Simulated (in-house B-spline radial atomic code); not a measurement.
Whole-atom quantities along the 40-electron series, configuration [Kr] 4d4. Breit and QED terms are first order and not part of the total energy; the density at the nucleus is averaged over the nuclear charge. Computed with an all-electron radial atomic-structure program (B-spline basis): Dirac-Hartree-Fock, average of the configuration, finite nuclei.

For ions that NIST doesn't list, the configuration is carried over from the isoelectronic series.

```tsv
ion	Z	E/Z² (Eh)	Σ<r²> (bohr²)	n(0)/Z³ (bohr⁻³)	Lamb diamagnetic shielding (ppm)	repulsion over attraction	Breit energy (eV)	vacuum polarisation (eV)	Dirac less non-relativistic energy (Eh)
Cf58+	98	-3.1671	1.441	9.4314	13574	0.070078	1212.89	-317.91	-3228.2
Es59+	99	-3.1821	1.4001	9.9431	13822.8	0.06912	1258.5	-338.77	-3392.48
Fm60+	100	-3.1973	1.3608	10.455	14077	0.068173	1305.52	-360.92	-3563.89
Md61+	101	-3.2127	1.3229	11.036	14337.6	0.067233	1354.06	-384.73	-3743.28
No62+	102	?	?	?	?	?	?	?	?
Lr63+	103	-3.2442	1.2512	12.258	14877.5	0.065376	1455.79	-437.15	-4126.11
Rf64+	104	-3.2603	1.2173	12.963	15158.3	0.064456	1509.15	-466.28	-4330.78
Db65+	105	-3.2766	1.1846	13.718	15446.6	0.063542	1564.25	-497.48	-4544.68
Sg66+	106	-3.2932	1.153	14.527	15742.8	0.062634	1621.16	-530.93	-4768.23
Bh67+	107	-3.3101	1.1225	15.395	16047.4	0.061731	1679.94	-566.78	-5001.9
Hs68+	108	-3.3273	1.0931	16.356	16361.3	0.06083	1740.73	-605.43	-5246.44
Mt69+	109	-3.3447	1.0647	17.242	16682.6	0.059942	1803.38	-646.1	-5500.78
Ds70+	110	-3.3625	1.0372	18.239	17014.3	0.059055	1868.22	-690.01	-5767.06
Rg71+	111	?	?	?	?	?	?	?	?
Cn72+	112	-3.3992	0.98481	20.584	17711.7	0.057286	2004.82	-788.66	-6337.84
Fl74+	114	?	?	?	?	?	?	?	?
Mc75+	115	-3.4574	0.9124	24.799	18849.1	0.054651	2228.41	-966.64	-7296.4
Lv76+	116	-3.4776	0.88976	26.388	19255.1	0.053778	2308.38	-1035.14	-7645.72
Ts77+	117	-3.4984	0.8678	28.157	19677.4	0.052904	2391.43	-1109.47	-8012.02
Og78+	118	-3.5197	0.84651	30.068	20116.1	0.05203	2477.65	-1189.74	-8395.65
```

Task: Fill in the row of No62+.

Result: E/Z² (Eh): -3.2284; Σ<r²> (bohr²): 1.2864; n(0)/Z³ (bohr⁻³): 11.657; Lamb diamagnetic shielding (ppm): 14604.6; repulsion over attraction: 0.066299; Breit energy (eV): 1404.15; vacuum polarisation (eV): -410.19; Dirac less non-relativistic energy (Eh): -3930.73.

Task: Fill in the row of Rg71+.

Result: E/Z² (Eh): -3.3807; Σ<r²> (bohr²): 1.0105; n(0)/Z³ (bohr⁻³): 19.397; Lamb diamagnetic shielding (ppm): 17357.8; repulsion over attraction: 0.058168; Breit energy (eV): 1935.39; vacuum polarisation (eV): -737.72; Dirac less non-relativistic energy (Eh): -6046.32.

Task: Fill in the row of Fl74+.

Result: E/Z² (Eh): -3.4375; Σ<r²> (bohr²): 0.93577; n(0)/Z³ (bohr⁻³): 23.25; Lamb diamagnetic shielding (ppm): 18456.1; repulsion over attraction: 0.055529; Breit energy (eV): 2151.17; vacuum polarisation (eV): -902.58; Dirac less non-relativistic energy (Eh): -6961.89.

Task: With what power of Z does the column «vacuum polarisation (eV)» change over this range?

Result: A fit of the logarithm of its size against log Z from Z = 98 to 118 has slope 7.10.

Cost: 40 timed runs behind this took 0.04 to 1.3 s of wall time each (median 0.24 s), on one thread (processor not recorded).
